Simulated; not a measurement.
Te(F)(Et) (C₂H₅FTe), SMILES CC[Te]F.

Geometry optimised at PBE0-D3(BJ)/def2-SVP. The def2 effective core potentials stand for the cores of Te; spin–orbit coupling is left out. The values are those of a single conformer.

Two levels are set side by side: PBE/def2-SVPD and PBE0/def2-SVPD. Energy differences of separate SCF runs at the same geometry; the states with an electron removed or added have multiplicity 2 and 2. Differences are taken from unrounded values.

| quantity | PBE |
|---|---|
| vertical ionisation energy (eV) | 8.25 |
| vertical electron affinity (eV) | 0.52 |
| vertical singlet–triplet gap (eV) | 1.63 |

These are the PBE values. What does PBE0 give? (Estimate from the structure and the level; the computed values follow.)


```
quantity                           PBE0  PBE minus PBE0
---------------------------------  ----  --------------
vertical ionisation energy (eV)    8.40           -0.15
vertical electron affinity (eV)    0.51            0.01
vertical singlet–triplet gap (eV)  1.65           -0.02
```

On these quantities the two levels nearly agree.
